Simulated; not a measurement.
Ra73+, configuration [Ne] 3s2 3p3.

Calculated with a radial shooting solver on a logarithmic mesh with Libxc functionals: scalar-relativistic Kohn-Sham, BLYP, spin-polarised, spherical densities, finite nucleus; open shells are filled with parallel spins first (spin-orbit coupling, left out, can overturn this in heavy ions); Fermi nuclear charge, rms radius 5.7211 fm.

Energy parts (eV):
part                       energy
total                  -494825.63
kinetic                 595145.79
electron-nucleus      -1124869.86
Hartree                  40436.80
exchange-correlation     -5538.36

Orbitals (lengths in bohr, moments of r in powers of bohr; r(90%) holds 90 % of the orbital's charge):
1s up: occ. 1; eigenvalue (eV) -110730.7; <r> 0.01456; r(90%) 0.0268
1s down: occ. 1; eigenvalue (eV) -110716.2; <r> 0.01456; r(90%) 0.0268
2s up: occ. 1; eigenvalue (eV) -25480.42; <r> 0.06061; r(90%) 0.0943
2s down: occ. 1; eigenvalue (eV) -25469.86; <r> 0.06060; r(90%) 0.0943
2p up: occ. 3; eigenvalue (eV) -22510.62; <r> 0.05566; r(90%) 0.0907
2p down: occ. 3; eigenvalue (eV) -22495.96; <r> 0.05565; r(90%) 0.0907
3s up: occ. 1; eigenvalue (eV) -10242.05; <r> 0.1473; r(90%) 0.215
3s down: occ. 1; eigenvalue (eV) -10196.90; <r> 0.1475; r(90%) 0.215
3p up: occ. 3; eigenvalue (eV) -9381.875; <r> 0.1475; r(90%) 0.219
3p down: occ. 0; eigenvalue (eV) -9337.156; <r> 0.1476; r(90%) 0.219

The highest occupied level is 3p up at -9381.9 eV. For comparison, the ionisation energy in NIST's Atomic Spectra Database is 9200 eV (theoretical). In exact Kohn-Sham theory the highest level is minus the ionisation energy, but local and semilocal functionals leave it too shallow, through self-interaction and a potential that decays too fast; potentials with the right tail come closer.

The run behind this took 0.11 s on one thread (processor not recorded).
